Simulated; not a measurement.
Results of a calculation; reference values are marked as such.
Sr, configuration [Ar] 3d10 4s1.5 4p6 5s2 4f0.5 (fractional occupations, a model configuration).

Level of theory: Dirac Kohn-Sham, LDA (Slater exchange, Perdew-Wang correlation), spin-unpolarised, spherical densities, point nucleus; open shells fill j = l - 1/2 first (a radial shooting solver on a logarithmic mesh with Libxc functionals).

Energy parts (eV):
total: -86404.867
kinetic: 88976.503
electron-nucleus: -208392.118
Hartree: 35761.802
exchange-correlation: -2751.055

Orbitals (lengths in bohr, moments of r in powers of bohr):
orbital,occ.,eigenvalue (eV),<1/r>,<r^4>,small-component weight
1s1/2,2,-15913.35,38.95,0.00001107,1.90e-02
2s1/2,2,-2160.703,8.767,0.002130,3.82e-03
2p1/2,2,-1968.588,8.746,0.001439,3.83e-03
2p3/2,4,-1900.304,8.406,0.001578,3.72e-03
3s1/2,2,-339.2008,2.931,0.1223,9.66e-04
3p1/2,2,-269.4063,2.824,0.1332,9.15e-04
3p3/2,4,-258.9102,2.742,0.1446,8.87e-04
3d3/2,4,-135.8958,2.522,0.1837,7.72e-04
3d5/2,6,-134.0614,2.501,0.1889,7.64e-04
4s1/2,1.5,-46.4509,1.008,6.445,1.89e-04
4p1/2,2,-28.8954,0.8831,11.37,1.50e-04
4p3/2,4,-27.6569,0.8614,12.39,1.45e-04
4f5/2,0.5,-0.2862,0.04041,734000,3.60e-07
4f7/2,0,-0.2862,0.04041,734000,3.60e-07
5s1/2,2,-6.1878,0.3332,427.7,2.70e-05

The highest occupied level is 4f5/2 at -0.286 eV. Summed over all electrons, <r^2> = 438.5 bohr^2, which gives a Langevin (diamagnetic) susceptibility term of -347 x 10^-6 cm^3/mol. The density falls to 0.001 e/bohr^3 at r = 5.04 bohr.

Cost: the run behind this needed 0.16 s (wall time) on one thread (processor not recorded).
